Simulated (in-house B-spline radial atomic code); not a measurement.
**Ionising No42+ with different functionals**

Computed with a radial B-spline atomic code at the basis-set limit: scalar-relativistic (spin-free X2C) Hamiltonian, Fermi nucleus of rms radius 5.89892 fm, spin-polarised at highest spin, spherical fractional occupations for the functionals. The ionisation energy is the difference of two self-consistent energies, [Kr] 4d10 4f14 → [Kr] 4d10 4f13, without Breit or QED terms; ε is the level of the shell that loses the electron (its least bound occupied spin orbital). There is no spin-orbit coupling in this Hamiltonian.

```json
{"method": "LDA VWN5", "rung": "LDA", "ΔSCF (eV)": "2088.9", "-ε(4f) (eV)": "2050.7"}
{"method": "PBEsol", "rung": "GGA", "ΔSCF (eV)": "2088.6", "-ε(4f) (eV)": "2050.4"}
{"method": "BLYP", "rung": "GGA", "ΔSCF (eV)": "2088.2", "-ε(4f) (eV)": "2050.0"}
{"method": "BP86", "rung": "GGA", "ΔSCF (eV)": "2088.9", "-ε(4f) (eV)": "2050.7"}
{"method": "AM05", "rung": "GGA", "ΔSCF (eV)": "2088.7", "-ε(4f) (eV)": "2050.5"}
{"method": "revTPSS", "rung": "meta-GGA", "ΔSCF (eV)": "2088.4", "-ε(4f) (eV)": "2050.2"}
{"method": "TPSS", "rung": "meta-GGA", "ΔSCF (eV)": "2088.3", "-ε(4f) (eV)": "2050.2"}
```

(1) How do they compare with the NIST value?

## Answers

(1) NIST lists 1920 eV ± 100 (tabulated theory, ground level to ground level). Errors run from +168.2 to +168.9 eV; all lie within about twice that uncertainty, so the table can't rank the methods.

Cost: 7 timed runs behind this needed 0.18 to 0.36 s of wall time each (median 0.21 s), on one thread (processor not recorded).
